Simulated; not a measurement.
Reactions of `CC=N[SiH2]C`.

Program: an electronic-structure code. Geometries: PBE0-D4/def2-TZVP. ΔE: electronic, gas phase. CBS: MP2 limit from def2 TZ/QZ plus the TZ coupled-cluster correction, frozen cores. This one scheme is used for every species, atoms too. For atomizations the MP2-based limit and the directly extrapolated one differ by several kJ/mol either way, and by 10 to 25 for some Ge, Se and Sn compounds, so smaller differences from it don't rank the levels. Double bonds are as drawn, so ΔE can hold a change between cis and trans. Functionals use def2-TZVPP. Open shells (•) are unrestricted, without spin–orbit coupling. Spin–orbit coupling would lower the free atoms: a little for C, Si. Bonds to Ga are less sure, by a few kJ/mol each and by 10 to 20 or more in all where they break to atoms, as the def2 sets lack core-valence functions. Scalar relativity is left out up to krypton. Each species was taken in one conformer, which may not be the lowest.

```
                                                    reaction  MP2/CBS(def2) (kcal/mol)  ωB97X-V (kcal/mol)  HF/CBS(def2) (kcal/mol)
             `C/C=N\[SiH2]C` + `CBO` → `CBO[SiH2]C` + `CC=N`                     -12.6               -13.0                    -16.3
           `C/C=N\[SiH2]C` + `C=CS` → `C=CS[SiH2]C` + `CC=N`                      -6.4                -5.6                     -3.7
                              `C/C=N\[SiH2]C` → `CC(C)[Si]N`                       4.4                 6.6                     13.8
               `C/C=N\[SiH2]C` + H–F → `C[SiH2]/N=C/F` + CH₄                      -0.8                -5.9                     -6.8
          `C/C=N\[SiH2]C` → `C=N[SiH2]C` + `[CH2]` (triplet)                     111.9               111.4                     73.2
                           `C/C=N\[SiH2]C` → `CCC(=N)[SiH3]`                      23.3                21.9                     24.9
     `C/C=N\[SiH2]C` + `[SiH3]S` → `C[SiH2]S[SiH3]` + `CC=N`                      -8.6                -7.6                     -5.4
                    `C/C=N\[SiH2]C` → 3 C• + 9 H• + N• + Si•                    1271.7              1267.0                    935.9
                           `C/C=N\[SiH2]C` → `CC([SiH3])C=N`                      21.1                20.4                     23.6
`C/C=N\[SiH2]C` + `[SH][GaH2]` → `C[SiH2][S][GaH2]` + `CC=N`                      -8.2                -6.8                     -4.6
```

Give the CCSD(T)/CBS values in the same order. (Best estimate.)

The program gave: -13.3, -6.1, 4.2, -1.8, 108.5, 21.9, -8.1, 1261.6, 20.4, -7.8 kcal/mol.

Largest T1 diagnostic: 0.013, for `[SH][GaH2]`.

Wall times of runs on species here (2 to 14 atoms): PBE0-D4/def2-TZVPP single point (18 runs), 0.15 to 6.5 s each on 2 to 4 threads; wB97X-V/def2-TZVPP single point (18 runs), 0.4 to 14 s each on 2 to 4 threads; PBE0-D4/def2-TZVP relaxation (18 runs), 0.76 to 94 s each on 2 to 4 threads, plus one NVIDIA H100 GPU for one of the runs; CCSD(T)/def2-TZVPP single point (18 runs), 0.25 s to 5.4 min each on 2 to 4 threads, plus one NVIDIA H100 GPU for one of the runs; PBE0-D4/def2-TZVP vibrational analysis (17 runs), 1.2 s to 4.3 min each on 2 to 4 threads, plus one NVIDIA H100 GPU for one of the runs. They ran on various AMD EPYC, Arm Neoverse and Intel Xeon processors (where recorded). Some hosts and some GPUs were shared, so the times are rough. The program was a development build.
